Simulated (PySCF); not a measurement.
Cost against size for one kind of job: PBE0-D3(BJ)/def2-SVP geometry optimisation, gas phase (PySCF); work: geometry optimisation from a GFN2-xTB start shaken at random. Hardware: one thread of an Arm Neoverse V1 (shared host). Other jobs ran on the host; a repeat could differ by tens of per cent or more. Peak memory is the resident size of the whole Python process, interpreter and libraries included.

```tsv
species (SMILES)	atoms	electrons	basis functions	SCF cycles	gradient evaluations	wall time	peak memory
CB(F)OCF	11	48	109	93	15	60 s	0.44 GiB
[SiH3][C@@H]1C=C(Cl)C1	13	62	127	55	8	59 s	0.55 GiB
C#C[C@@H]([SiH3])CCl	13	62	127	34	5	31 s	0.50 GiB
C[C@H]([GeH3])C=O	13	66	128	86	13	1.9 min	0.54 GiB
[NH3+][BH2-]C#CC(=O)O	13	52	128	86	12	?	?
COB(C#N)OC	13	52	128	43	6	?	?
[H]/N=[C]1\C[O+](C)[AlH2-]1	14	54	128	57	9	80 s	0.50 GiB
```

**Question.** Estimate the withheld figures.

**Answer.** `[NH3+][BH2-]C#CC(=O)O`: 74 s, 0.52 GiB; `COB(C#N)OC`: 35 s, 0.47 GiB.

**Question.** Which species took longest, and how many times the shortest run?

**Answer.** `C[C@H]([GeH3])C=O`, at 1.9 min: about 3.7 times the shortest (31 s).
